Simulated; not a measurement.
Fr12+, configuration [Xe] 4f14 5d7. Method: Dirac Kohn-Sham, PBE, spin-unpolarised, spherical densities, finite nucleus; open shells fill j = l - 1/2 first; Fermi nuclear charge, rms radius 5.6951 fm; computed with a radial shooting solver on a logarithmic mesh with Libxc functionals.

X-ray form factor f0, the Fourier transform of the density (f0(0) = 75):

sin(theta)/lambda (1/angstrom),f0 (electrons)
0.05,74.653
0.1,73.634
0.15,72.005
0.2,69.859
0.25,67.312
0.3,64.490
0.4,58.492
0.5,52.651
0.6,47.413
0.8,39.085
1,32.882
1.25,26.809
1.5,22.115
2,16.388

Run time: the run behind this took 0.13 s of wall time on one thread (processor not recorded).
